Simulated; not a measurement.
Consider the formal exchange of groups at the Sn–Br bond: `[CH3][Sn]([F])([F])[Br]` + `C=CCC#N` → `[CH3][Sn]([F])([F])[C]#N` + `C=CCBr`.

Calculated with an electronic-structure code (gas phase, PBE0-D4/def2-TZVP geometries, no zero-point term in ΔE). CBS: MP2 limit from def2 TZ/QZ plus the TZ coupled-cluster correction, frozen cores. DFT in def2-TZVPP. B3LYP here is the variant with VWN-RPA as its local correlation; programs differ in this. Elements past krypton have def2 core potentials. For Br, Sn outer-core shells are correlated without core-valence functions, which leaves a few kJ/mol of doubt a bond. Scalar relativity is left out up to krypton. One conformer a species, not always the lowest.

```
          level  ΔE (kJ/mol)
        PBE0-D4        143.8
       B3LYP-D4        138.2
CCSD/def2-TZVPP        126.1
   HF/CBS(def2)        144.0
```

Q: What does CCSD(T)/CBS give? (An estimate is asked.)

A: the program gave: +133.4 kJ/mol. The listed levels differ from it by 10.4, 4.8, -7.3, 10.6 kJ/mol.

Largest T1 diagnostic among the species: 0.014.

In def2-TZVPP, CCSD(T) changes the Hartree–Fock value by −19.7 kJ/mol (the triples alone add −2.9 kJ/mol) and MP2 changes it by −15.8 kJ/mol. From PBE to PBE0 (25 % exact exchange), in def2-TZVPP and without D4, ΔE moves by +5.2 kJ/mol.

CCSD(T)/CBS has its own doubt, a few kJ/mol and more with outer-core shells, so smaller differences from it don't rank the levels.

Wall-clock times of runs on species here (8 to 10 atoms): PBE0-D4/def2-TZVPP single point (4 runs), 1.6 to 11 s each on 2 to 4 threads; CCSD(T)/def2-TZVPP single point (4 runs), 3.7 s to 5.5 min each on 2 to 4 threads, plus one NVIDIA H100 GPU for one of the runs. They ran on various AMD EPYC, Arm Neoverse and Intel Xeon processors (where recorded). Some hosts and some GPUs were shared, and the program was a development build.
